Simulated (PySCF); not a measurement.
Orbital gap (eV) of eight silicon and germanium compounds: PBE beside HF, computed with PySCF for isolated molecules in the bases named; differences from unrounded values. The eight are the first of their class met in an unordered collection, after screening for sound electronic states; none was chosen by its value. Each molecule has one DFT geometry for both levels.

```csv
molecule,basis,HF,PBE,difference
"ethenyl silylformate (C₃H₆O₂Si), SMILES C=COC(=O)[SiH3]",def2-TZVP,12.75,4.18,-8.56
"C2H5ClOSi, SMILES [Si@H](C=C)(Cl)O",def2-TZVP,13.46,5.22,-8.24
"Ge(H)(OH)2(OMe) (CH6GeO3), SMILES C[O][GeH]([OH])[OH]",def2-TZVP,15.77,5.86,-9.91
"ClF3H2OSi2, SMILES F[Si](F)(F)O[SiH2]Cl",def2-TZVP,15.64,6.78,-8.86
"CH10FNSi3, SMILES C[SiH2][Si@@H](N)[SiH2]F",def2-TZVP,12.30,4.23,-8.07
"Si(F)2(Cl)(vinyl) (C₂H₃ClF₂Si), SMILES C=C[Si](F)(F)Cl",def2-TZVP,13.75,5.31,-8.43
"Si(F)2(OH)(OSiH3) (F2H4O2Si2), SMILES O[Si](F)(F)O[SiH3]",def2-TZVP,15.71,6.68,-9.03
"C₄H₅NSi, SMILES N#CC1=CC[SiH2]1",def2-TZVP,12.66,4.42,-8.24
```

PBE lies below HF in 8 and above it in 0 of the eight; the mean signed difference is -8.67 and the largest -9.91 eV.
